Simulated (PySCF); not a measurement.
C₂H₃ClF₂Si, singlet, geometry from GFN2-xTB; CASSCF(6,7)/6-31G run with PySCF.

A correct input:

Here is a job for PySCF.
```python
from pyscf import gto, scf, mcscf
import numpy

mol = gto.M(
    atom='''
C    -2.594486    0.629109    0.289893
C    -1.454215    0.849335   -0.351024
Si    0.195243    0.120219    0.140808
F     0.084512   -0.596462    1.566692
F     1.248801    1.280611    0.467663
Cl    1.011432   -1.133997   -1.166276
H    -2.643402   -0.003555    1.160624
H    -3.523294    1.076403   -0.026201
H    -1.468660    1.494028   -1.221457
''',
    basis='6-31g',
    charge=0,
    spin=0,
    verbose=4,
)

mf = scf.RHF(mol)
mf.kernel()
mc = mcscf.CASSCF(mf, 7, 6)
mc.fix_spin_(ss=0.0)
mc.kernel()
occ = numpy.linalg.eigvalsh(mc.fcisolver.make_rdm1(mc.ci, mc.ncas, mc.nelecas))[::-1]
ss = mc.fcisolver.spin_square(mc.ci, mc.ncas, mc.nelecas)[0]
print('natural occupations', occ.round(4), ' <S^2>', round(ss, 4))
```

It converges to -1024.82023 Eh.

Edit:
```diff
 mf.kernel()
-mc = mcscf.CASSCF(mf, 7, 6)
+mc = mcscf.CASSCF(mf, 69, 6)
 mc.fix_spin_(ss=0.0)
```

Problem. What does the program do after this edit?

Solution. The active space reaches past the basis. The run stops with an error: `AssertionError`.

Edit:
```diff
 mc.fix_spin_(ss=0.0)
+mc.max_cycle_macro = 1
 mc.kernel()
```

Problem. What happens when this is run?

Solution. max_cycle_macro is too small. The run doesn't converge: `1-step CASSCF not converged,   1 macro ( 21 JK   4 micro) steps`.
